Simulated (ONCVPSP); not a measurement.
# Pseudopotential generation for chromium: ONCV, PBE, non-relativistic.

```json
{"Element": "chromium", "Generator": "ONCVPSP 4.0.1", "Type": "optimised norm-conserving Vanderbilt (ONCV)", "Functional": "PBE", "Relativity": "non-relativistic", "Frozen core": "[Ar]", "Valence charge": "6", "Reference configuration": "3d5 4s1", "Partial waves": "4s: rc 1.55 bohr, ncon 4, nbas 7, qcut 3.7 1/bohr, local; p scattering state at 0.34 Ha: rc 1.55 bohr, ncon 4, nbas 8, qcut 5.4 1/bohr, 3 projectors, debl 4 Ha; 3d: rc 1.80 bohr, ncon 4, nbas 8, qcut 7.9 1/bohr, 2 projectors, debl 3.4 Ha", "Local potential": "the s channel", "Core correction": "none"}
```

Q: Does this generation succeed?

A: No. ONCVPSP 4.0.1 stopped with "optimize: ERROR ps0norm > uunorm, code will stop": the continuity conditions at rc already need more norm inside rc than the all-electron wave has, so norm conservation cannot be met. It happened in the s channel.

Timing: the ONCVPSP run behind this lasted 0.47 s of wall time on one thread (processor not recorded). The command was `oncvpspnr.x < Cr.dat > Cr.out`.
